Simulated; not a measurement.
Results of a calculation; reference values are marked as such.
How relativity changes the ionisation of the americium ion Am73+ ([Ar] 3d4) to Am74+ ([Ar] 3d3). Spin-unpolarised spherical Kohn-Sham, PBE, point nucleus unless stated (finite: rms radius 5.9048 fm), a radial shooting solver on a logarithmic mesh with Libxc functionals. A level marked "c x" has the speed of light scaled by that factor and shares open shells by 2j + 1; other Dirac levels either fill j = l - 1/2 first or share by 2j + 1.

level                               E(Am73+) (hartree)  E(Am74+) (hartree)  IE (eV)   HOMO  <r> HOMO (bohr)
non-rel.                                   -21795.4970         -21459.0945   9154.0     3d           0.1269
scalar-rel.                                -24372.1402         -24032.2706   9248.3     3d           0.1241
scalar-rel., finite nucleus                -24347.9889         -24008.1088   9248.6     3d           0.1240
Dirac, 2j+1 shares                         -24496.1501         -24156.3481   9246.5  3d5/2           0.1259
Dirac, low j first                         -24517.7291         -24172.7690   9386.8  3d3/2           0.1211
Dirac, 2j+1 shares, finite nucleus         -24471.4784         -24131.6645   9246.8  3d5/2           0.1258
Dirac, c x 1.25                            -23331.5779         -22992.9256   9215.2  3d5/2           0.1262
Dirac, c x 2                               -22335.5944         -21998.2918   9178.5  3d5/2           0.1266
Dirac, c x 10                              -21815.9127         -21479.4739   9155.0  3d5/2           0.1269

NIST Atomic Spectra Database: 9380 eV (theoretical). The relativistic part of the total energy of Am73+ is -2676 hartree (Dirac, 2j+1 shares, finite nucleus), 12 % of the non-relativistic value. Spin polarisation and multiplet splitting of open shells are left out at every level.

Beside tabulated values, note that relativity, absent from the non-relativistic runs, is large for the heavy elements, and spin-unpolarised runs miss the spin-polarisation part of the exchange energy of open shells, and scalar-relativistic runs lack spin-orbit coupling.

Run times: 18 timed runs behind this took 0.05 to 0.08 s of wall time each (median 0.07 s), on one thread of Arm Neoverse V2. The hosts were shared, so the times are rough.
